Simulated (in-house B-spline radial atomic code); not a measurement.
Ionisation energies along the 21-electron series, configuration [Ar] 3d3, as differences of self-consistent energies. Dirac energy differences include first-order Breit, QED and recoil terms. NIST's values go from ground level to ground level; the uncertainty of those that are theory runs from under 0.1 % in few-electron ions to several per cent in heavy many-electron ones. Computed with an all-electron radial atomic-structure program (B-spline basis): Dirac-Hartree-Fock, average of the configuration, finite nuclei.

```
  ion  configuration after  ionisation energy (eV)  IE/(q+1)² (eV)  Breit and QED recoil part (eV)  tabulated value (eV)    tabulated kind  computed minus tabulated (eV)
Th69+             [Ar] 3d2                  8247.6          1.6832                         -6.7003                  8350  tabulated theory                           -102
Pa70+             [Ar] 3d2                  8476.9          1.6816                         -6.9917                  8590  tabulated theory                           -113
 U71+             [Ar] 3d2                       ?               ?                               ?                     ?  tabulated theory                              ?
Np72+             [Ar] 3d2                  8945.4          1.6786                         -7.5999                  9070  tabulated theory                           -125
Pu73+             [Ar] 3d2                  9184.5          1.6772                          -7.917                  9310  tabulated theory                           -126
Am74+             [Ar] 3d2                  9426.8          1.6759                          -8.243                  9560  tabulated theory                           -133
Cm75+             [Ar] 3d2                  9672.4          1.6746                         -8.5777                  9820  tabulated theory                           -148
Bk76+             [Ar] 3d2                       ?               ?                               ?                     ?  tabulated theory                              ?
Cf77+             [Ar] 3d2                       ?               ?                               ?                     ?  tabulated theory                              ?
Es78+             [Ar] 3d2                 10429.0           1.671                         -9.6378                 10590  tabulated theory                           -161
```

(1) Fill in the row of U71+.

(2) Fill in the row of Bk76+.

(3) Fill in the row of Cf77+.

Where a p, d or f electron is removed, the computed value is a mean over both j, so part of the spin-orbit splitting enters the gap to the tabulated one, beside averaging over terms, missing correlation and the tabulated value's own uncertainty.

Answers

(1) ionisation energy (eV): 8709.5; IE/(q+1)² (eV): 1.6801; Breit and QED recoil part (eV): -7.2916; tabulated value (eV): 8830; computed minus tabulated (eV): -120.

(2) ionisation energy (eV): 9921.3; IE/(q+1)² (eV): 1.6734; Breit and QED recoil part (eV): -8.9218; tabulated value (eV): 10070; computed minus tabulated (eV): -149.

(3) ionisation energy (eV): 10173.5; IE/(q+1)² (eV): 1.6722; Breit and QED recoil part (eV): -9.2751; tabulated value (eV): 10330; computed minus tabulated (eV): -156.

Cost: 20 timed runs behind this needed 0.38 to 0.89 s of wall time each (median 0.53 s), on one thread (processor not recorded).
